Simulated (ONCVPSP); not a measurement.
How hard is this U (Z = 92) ONCV potential?

- Element: uranium
- Generator: ONCVPSP 4.0.1
- Type: optimised norm-conserving Vanderbilt (ONCV)
- Functional: PBE
- Relativity: scalar-relativistic
- Frozen core: [Xe] 4f14 5d10
- Valence charge: 14
- Reference configuration: 5f2.5 6s2 6p6 6d1.5 7s2
- Partial waves: 6s+7s: rc 2.00 bohr, ncon 5, nbas 10, qcut 4.5 1/bohr, 2 projectors; 6p: rc 2.60 bohr, ncon 4, nbas 8, qcut 5.5 1/bohr, 2 projectors, debl 1.3 Ha; 6d: rc 2.60 bohr, ncon 3, nbas 6, qcut 3.5 1/bohr, 3 projectors, debl 3.1 Ha; 5f: rc 1.65 bohr, ncon 3, nbas 7, qcut 12.5 1/bohr, 2 projectors, debl 1.9 Ha
- Local potential: polynomial inside 1.65 bohr (lpopt 5, dvloc0 6 Ha)
- Core correction: polynomial model core, fcfact 0.5

Task: For each optimised wave give the share of its norm inside rc, the residual kinetic energy above qcut (Ha) and the cutoffs (Ha) for errors of 10, 1, 0.1 and 0.01 mHa per electron.

Result:

| wave | norm inside rc | residual KE | 10 mHa | 1 mHa | 0.1 mHa | 0.01 mHa |
| --- | --- | --- | --- | --- | --- | --- |
| 6s | 0.878 | 2.4e-03 | 8.3 | 18.0 | 68.8 | 78.6 |
| 7s | 0.051 | 7.8e-04 | 6.8 | 9.8 | 20.2 | 51.4 |
| 6p | 0.903 | 2.9e-07 | 3.8 | 8.8 | 11.2 | 12.9 |
| p projector 2 | 0.072 | 8.7e-07 | 3.2 | 8.3 | 11.2 | 13.3 |
| 6d | 0.407 | 4.3e-05 | 3.4 | 4.7 | 5.7 | 8.5 |
| d projector 2 | 0.154 | 3.1e-03 | 5.6 | 7.2 | 16.6 | 31.6 |
| d projector 3 | 0.132 | 9.5e-01 | 11.1 | 14.9 | 20.8 | 34.7 |
| 5f | 0.705 | 4.7e-09 | 37.9 | 46.3 | 53.4 | 59.3 |
| f projector 2 | 0.078 | 1.9e-09 | 35.4 | 45.4 | 53.6 | 60.7 |

The occupied waves need 46 Ha and 69 Ha for 1 and 0.1 mHa.

The ONCVPSP run behind this needed 5.9 s on one thread (processor not recorded).
